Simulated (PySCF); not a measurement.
# Frontier orbitals and the lowest excitations

Species: Mo(C5H4Me)2(OH)2, C₁₂H₁₆MoO₂ (singlet state).
Geometry (PBE0-D3(BJ)/def2-SVP, Å), atoms numbered from 1 in this order:
```
atom  x, y, z in Å
Mo1    0.2530    0.1867   -0.1435
C2    -0.4757    1.2686    1.9568
C3    -0.1894    2.6884    2.2746
C4    -1.5826    0.7860    1.2179
C5    -1.4409   -0.6354    1.1032
C6    -0.2030   -1.0296    1.6940
C7     0.3825    0.1698    2.1983
H8     0.3563    3.1109    1.4096
H9     0.4333    2.7795    3.1753
H10   -1.1161    3.2605    2.4191
H11   -2.4229    1.3858    0.8727
H12   -2.1926   -1.3176    0.7188
H13    0.1784   -2.0397    1.8231
H14    1.3698    0.2380    2.6495
C15   -0.0809   -1.6148   -1.6088
C16   -0.0466   -3.0584   -1.2358
C17   -1.2221   -0.7383   -1.5955
C18   -0.8516    0.5451   -2.0975
C19    0.5239    0.4448   -2.4549
C20    0.9744   -0.8585   -2.1718
H21    0.9554   -3.3453   -0.8872
H22   -0.3050   -3.6976   -2.0968
H23   -0.7630   -3.2848   -0.4325
H24   -2.2335   -1.0344   -1.3328
H25   -1.4976    1.4056   -2.2526
H26    1.1423    1.2716   -2.7944
H27    2.0062   -1.1961   -2.2396
O28    1.0044    2.0364   -0.2744
H29    1.9391    2.0477   -0.0257
O30    2.1786   -0.2597    0.1763
H31    2.7645    0.4741   -0.0520
```

Theory: TDDFT PBE0/def2-SVPD, vertical, gas phase, core orbitals frozen in the response, def2 core potentials past Kr (PySCF 2.14.0, density-fitted response routines). Spin–orbit coupling is left out. The geometry optimisation had not met its thresholds, so the values belong to a structure short of the stationary point.

Frontier orbitals with the atoms that hold most of them (Löwdin shares over 4%, at most four atoms; ? is withheld):

```
orbital  ε (eV)                               atoms
 HOMO-3   -7.01    C6 15%, O30 15%, O28 14%, C4 13%
 HOMO-2   -6.71  O28 32%, O30 19%, C18 11%, C15 10%
 HOMO-1   -6.34                                   ?
   HOMO       ?             Mo1 62%, O30 6%, O28 5%
   LUMO   -0.45                                   ?
 LUMO+1   -0.37       Mo1 49%, C2 8%, C7 6%, C20 5%
 LUMO+2   -0.20       Mo1 32%, C19 9%, C2 7%, C7 7%
```

Q: Give the leading atoms of the LUMO.

A: Mo1 (bonded to 10 C and 2 O) 48%; C20 (bonded to 2 C, Mo and H) 8%; C17 (bonded to 2 C, Mo and H) 7%; C5 (bonded to 2 C, Mo and H) 6%. By element: molybdenum 48%, carbon 20% or more.

Q: Which atoms hold the HOMO-1, and with what shares?

A: O30 (bonded to Mo and H) 28%; O28 (bonded to Mo and H) 11%; C7 (bonded to 2 C, Mo and H) 9%; C19 (bonded to 2 C, Mo and H) 8%. By element: oxygen 39%, carbon 17% or more.

Q: What is the HOMO energy, and the HOMO–LUMO gap?

A: ε(HOMO) = -4.97 eV; the gap is 4.52 eV (0.1661 hartree).

Q: The HOMO–LUMO gap is 4.52 eV. Where does the response calculation put the lowest singlet, and from which orbitals?

A: S1 is at 2.63 eV (f = 0.0013), 1.89 eV below the gap, made of HOMO→LUMO (86%). 

Q: One configuration dominates each of S1 and S2. Which, and how do the shares of the two leading atoms of either orbital change from the occupied to the empty one?

A: 
- S1 (2.63 eV, f 0.0013), HOMO→LUMO (86%): Mo1 62% → 48%, O30 6% → at most 6%, C20 at most 4% → 8%; the Löwdin share of molybdenum is 62% in HOMO and 48% in LUMO
- S2 (2.71 eV, f 0.0008), HOMO→LUMO+1 (82%): Mo1 62% → 49%, O30 6% → at most 6%, C2 at most 4% → 8%; the Löwdin share of molybdenum is 62% in HOMO and 49% in LUMO+1

Time and hardware: the TDDFT PBE0/def2-SVPD run behind this (31 atoms in its input) took 11 min of wall time on 2 threads of Intel Xeon at 2.5 GHz, with a peak memory of 3.6 GiB. The host was shared, so the time is rough.
